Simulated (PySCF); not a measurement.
Geometry (Å), X unknown:
```csv
atom,x,y,z
X1,0.10,0.00,0.00
N2,0.08,-0.01,2.29
C3,0.02,-0.01,3.44
C4,-0.06,-0.01,4.88
H5,0.44,0.88,5.28
H6,0.44,-0.91,5.28
H7,-1.12,-0.01,5.19
N8,0.07,0.03,-2.28
C9,0.00,0.02,-3.43
C10,-0.08,0.01,-4.88
H11,-0.72,-0.83,-5.20
H12,0.92,-0.11,-5.30
H13,-0.52,0.95,-5.23
F14,2.04,0.01,0.00
F15,-1.84,-0.01,0.01
F16,0.09,1.94,0.02
F17,0.11,-1.94,-0.01
```

Total charge 0, multiplicity 1, PBE0-D3(BJ)/def2-SVP geometry.

GIAO shieldings of the other atoms, PBE0, x2c-TZVPall-2c with free s on X and pcSseg-1 elsewhere, two-component X2C with screened spin–orbit coupling, gas phase (PySCF).

| atoms | spin-free (ppm) | with spin–orbit (ppm) |
| --- | --- | --- |
| F14/F15/F16/F17 | 299.6 | 302.8 |
| N2/N8 | 19.8 | 19.6 |
| C3/C9 | 67.1 | 67.0 |
| C4/C10 | 183.3 | 183.7 |
| H5/H6/H7/H11/H12/H13 | 29.09 | 29.11 |

The difference holds spin–orbit coupling and the nuclei's own spin-dependent field terms, which count from fluorine on.

Q: What is X, and roughly what is its own shielding with spin–orbit coupling?

A: X is tin (Sn); σ = 4228 ppm at X1. The compound is SMILES CC#[N]->[Sn]([F])([F])([F])([F])<-[N]#CC, C4H6F4N2Sn.

Time and hardware: of two timed runs behind this (inputs of 17 atoms), the shorter took 2.9 min of wall time and the longer 8.8 min, on one thread of Arm Neoverse V1. The hosts were shared with other jobs, which can slow a run.
